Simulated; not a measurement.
`C[SiH](O)[SiH2]O` and `C[SiH](N)O` differ in one atom or group.

PBE0-D4/def2-TZVP geometries, multiplicity 1. Each molecule was computed in one conformer, which needn't be the lowest.

```csv
property,`C[SiH](O)[SiH2]O`
HOMO–LUMO gap (B3LYP/def2-TZVPP) / eV,6.57
LUMO energy (PBE/def2-TZVPP) / eV,-1.45
HOMO energy (PBE/def2-TZVPP) / eV,-6.34
HOMO energy (PBE0/def2-TZVPP) / eV,-7.57
HOMO–LUMO gap (ωB97M-V/def2-TZVPP) / eV,10.72
HOMO–LUMO gap (PBE/def2-TZVPP) / eV,4.89
```

What does the change do to each property? (Estimate.)

Computed: 
```csv
property,`C[SiH](N)O`,shift
HOMO–LUMO gap (B3LYP/def2-TZVPP) / eV,7.72,1.15
LUMO energy (PBE/def2-TZVPP) / eV,0.05,1.50
HOMO energy (PBE/def2-TZVPP) / eV,-6.00,0.34
HOMO energy (PBE0/def2-TZVPP) / eV,-7.44,0.13
HOMO–LUMO gap (ωB97M-V/def2-TZVPP) / eV,12.09,1.37
HOMO–LUMO gap (PBE/def2-TZVPP) / eV,6.05,1.16
```

With PBE0 the HOMO rises by 0.13 eV and the LUMO rises by 1.47 eV, so the gap widens by about 1.34 eV. PBE moves the HOMO by 0.34 eV and ωB97M-V by -0.18 eV.

B3LYP here is the variant with VWN-RPA as its local correlation; programs differ in this.

Positive LUMOs are unbound, so they and the gaps depend on the basis.

Wall-clock times of runs on species here (11 to 13 atoms): PBE0-D4/def2-TZVPP single point (2 runs), 3.5 to 3.9 s each on 2 to 4 threads; PBE0-D4/def2-TZVP vibrational analysis, 2.5 min on 2 threads. The processor was Arm Neoverse V2 (where recorded). Some hosts were shared, so the times are rough. The program was a development build.
